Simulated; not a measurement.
Input (RI-MP2/def2-TZVPPD):
A basis named .json is the Basis Set Exchange file of that set.

Input:
```yaml
crystal:
  periodic: [false, false, false]
  atoms:
    - {symbol: Mo, position_ang: [0.07138321, -0.05643919, -0.08448707]}
    - {symbol: O, position_ang: [-1.29345374, -1.13831181, -0.01304596]}
    - {symbol: O, position_ang: [-0.20625833, 1.48595911, -0.84754326]}
    - {symbol: O, position_ang: [1.12495018, -0.05134153, 1.30414634]}
basis:
  gaussian:
    orbitals: def2-TZVPPD.json
    fitting: {mean_field: def2-universal-jkfit, correlation: def2-TZVPPD-RIFIT.json}
total_charge: -1
magnetization: {spin_polarized: true, initial_magnetization: 1}
correlation: {method: mp2, electrons: outside_noble_gas}
```

End of the output:

```
integrals: 0.13 GiB planned
486 factors; integrals over basis functions are off by at most 1.2e0 eV
452 factors; integrals over basis functions are off by at most 1.3e0 eV
mean field: 0.49 GiB planned
mean field evaluation 1: about -7941.5700 eV, gradient 5.4e1 eV
mean field evaluation 2: about -7919.7194 eV, gradient 1.0e2 eV
mean field evaluation 4: about -7954.0238 eV, gradient 1.9e0 eV
mean field evaluation 8: about -7954.1608 eV, gradient 4.7e-1 eV
mean field evaluation 16: about -7953.9097 eV, gradient 1.8e0 eV
mean field evaluation 32: about -7954.2060 eV, gradient 3.7e-1 eV
mean field -7954.21045992 eV, -292.3118428446 hartree, gradient 2.0e-6 eV, S^2 0.962690; 4 other end points of the search recorded, 0 dependent functions left out
7 core orbitals not correlated
reference -7954.21045992 eV, -292.3118428446 hartree; 13, 12 occupied and 156, 157 virtual orbitals, 452 factors
second order -27.59988420 eV of doubles, -0.00000000 eV of singles
Total energy: -7981.81034412 eV, -293.3261198811 hartree
```

The spin state was set by rule; other spins were not relaxed.

The determinant is spin-contaminated: <S^2> is 0.96 against 0.75 for a pure state.
